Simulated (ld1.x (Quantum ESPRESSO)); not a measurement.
## Scattering properties, PAW potential for At

astatine (At), PAW, made with ld1.x (Quantum ESPRESSO) 7.5 (PBE, non-relativistic). Core [Xe] 4f14, reference 5d10 6s1.5 6p5.5. Waves: 6s (bound): rcut 1.90, rcutus 2.10 bohr; 6s channel at 0.3 Ry: rcut 1.90, rcutus 2.10 bohr; 6p (bound): rcut 2.05, rcutus 2.35 bohr; 6p channel at -0.2 Ry: rcut 2.05, rcutus 2.35 bohr; 5d (bound): rcut 1.50, rcutus 1.60 bohr; 5d channel at -2.95 Ry: rcut 1.50, rcutus 1.60 bohr. Local part: all-electron potential smoothed inside 1.25 bohr (lloc = -2). Core correction: a·sin(br)/r model core, default radius (ld1.x builds one for every PAW set, though the input has nlcc=.false.). Augmentation charge: BESSEL, radius 1.45 bohr.

The phase is arctan(r·u′/u) with u = r·R(r), unwrapped; energies in Ry, scanned from -5 to 5 Ry. A pole is an energy at which the radial function vanishes at the test radius. The pseudo phase is shifted by a multiple of π to meet the all-electron one at the reference energy, and phase errors are pseudo minus all-electron; the curves can meet again beyond the range given. Levels narrower than the energy grid can be missing from the lists of poles.

| channel | radius (bohr) | reference energy (Ry) | poles, all-electron | poles, pseudo | unbroken range about the reference energy with phases within 0.05 rad | phase error 1 Ry above the reference energy (rad) |
| --- | --- | --- | --- | --- | --- | --- |
| s | 2.56 | -1.12 | 0.31 | 0.31 | below 4.1 | +0.000 |
| p | 2.56 | -0.52 | 1.56 | 1.57 | the whole range | +0.000 |
| d | 2.56 | -3.32 | -3.26, 4.06 | -3.26, 4.08 | the whole range | +0.000 |

Note: ghost state, extra bound levels that the all-electron valence spectrum of the same l lacks: s at -93.5 eV. A true bound ghost makes a file unfit for plane-wave use.

Phases in the d channel:

```
E (Ry)  all-electron  pseudo
 -5.00         1.382   1.382
 -4.74         1.375   1.375
 -4.48         1.365   1.365
 -4.22         1.353   1.353
 -3.96         1.335   1.335
 -3.70         1.297   1.297
 -3.44         1.037   1.038
 -3.18        -1.665  -1.665
 -2.92        -1.746  -1.746
 -2.66        -1.775  -1.775
 -2.40        -1.796  -1.796
 -2.14        -1.814  -1.814
 -1.88        -1.834  -1.834
 -1.62        -1.855  -1.855
 -1.36        -1.879  -1.879
 -1.10        -1.908  -1.908
 -0.84        -1.944  -1.944
 -0.58        -1.990  -1.990
 -0.32        -2.052  -2.051
 -0.06        -2.139  -2.138
  0.20        -2.270  -2.268
  0.46        -2.479  -2.477
  0.72        -2.824  -2.819
  0.98        -3.313  -3.306
  1.24        -3.780  -3.773
  1.50        -4.091  -4.086
  1.76        -4.279  -4.276
  2.02        -4.399  -4.396
  2.28        -4.481  -4.478
  2.54        -4.539  -4.537
  2.80        -4.584  -4.582
  3.06        -4.620  -4.618
  3.32        -4.649  -4.647
  3.58        -4.674  -4.672
  3.84        -4.696  -4.694
  4.10        -4.715  -4.714
  4.36        -4.734  -4.732
  4.62        -4.751  -4.749
  4.88        -4.768  -4.766
```

Timing: the run behind this took 1.1 s of wall time on one thread (processor not recorded).
